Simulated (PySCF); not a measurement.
Se(Br)(NH2) (BrH2NSe), SMILES Br[Se]N. Heavy atoms are numbered as in [Se:1]([Br:2])[NH2:3]. Hydrogens are named by the atom that carries them.

Coordinates come from a r2SCAN-D4/def2-SVP optimisation. Other conformers were not sampled.

Calculation: B3LYP/def2-TZVPD (PySCF).

Mulliken values depend strongly on the basis, most of all with diffuse functions as here. Atomic charges (e), one atom of each kind:

```csv
atom,IAO,Mulliken,meta-Löwdin
Se1,0.36,0.19,___
Br2,-0.24,-0.22,___
N3 (NH2),-0.68,-0.46,___
H on N3,0.28,0.25,___
```

### Question
Some entries are withheld; supply them. (Estimate from the structure and the level; the computed values follow.)

### Answer

- Se1, meta-Löwdin: 0.33
- Br2, meta-Löwdin: -0.24
- N3 (NH2), meta-Löwdin: -0.57
- H on N3, meta-Löwdin: 0.24
